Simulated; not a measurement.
Total energies of WCp(NO)2(OMe) (C₆H₈N₂O₃W) from the program at ωB97M-V/def2-TZVP, gas phase (1 Eh = 27.2114 eV = 2625.5 kJ/mol). The reference geometry is relaxed at PBE-D4/def2-SVP.

| state | geometry | energy (Eh) |
| --- | --- | --- |
| charge 0 singlet | reference | -635.64560 |
| charge 1 doublet | reference | -635.36997 |
| charge 0 triplet | relaxed at PBE-D4/def2-SVP | -635.62618 |
| free W atom (quintet) | – | -66.83440 |
| free C atom (triplet) | – | -37.84639 |
| free H atom (doublet) | – | -0.49411 |
| free N atom (quartet) | – | -54.59261 |
| free O atom (triplet) | – | -75.07717 |

In the def2 sets W takes a core potential; there is no spin–orbit coupling. Single mean-field runs in def2-TZVP are fitted with def2-universal-jkfit.

(1) Work out the vertical ionisation energy to the doublet.

(2) Which of the charge 0 states is lowest, and how far above it are the others?

(3) What is the binding energy per atom against free atoms?

(1) E(charge 1 doublet) − E(charge 0 singlet) = -635.36997 − (-635.64560) = 0.27563 Eh = 7.50 eV. For comparison, −ε of the highest occupied level is 8.15 eV at this level, 0.65 eV more.

(2) The singlet. triplet: -635.62618 − (-635.64560) = 0.01942 Eh = 51.0 kJ/mol.

(3) Atoms: 1 × (-66.83440) + 6 × (-37.84639) + 8 × (-0.49411) + 2 × (-54.59261) + 3 × (-75.07717) = -632.28235 Eh. Binding: -632.28235 − (-635.64560) = 3.36325 Eh = 91.52 eV, or 4.58 eV for each of 20 atoms (no zero-point energy, no counterpoise term).

The restricted singlet is unstable towards broken spin symmetry in Hartree–Fock (as tested in another run); at ωB97M-V/def2-TZVP this wasn't settled. At ωB97M-V/def2-TZVP the charge 1 doublet is spin-contaminated (final ⟨S²⟩ up to 0.84, 0.75 for a pure state).

Timing: 3 timed runs behind this (wB97M-V/def2-TZVP single point; inputs of 20 atoms) needed 4.2 to 9 s of wall time each, on one NVIDIA H100 GPU, with 2 threads of AMD EPYC 7R13. Launch command: `dft run in.yaml --threads 2 --pin off --events-out ev --progress --plain --max-ram 31744MiB --backend cuda --devices 0, --max-vram 18GiB`. The hosts and some GPUs were shared, so the times are rough. The program was a development build.
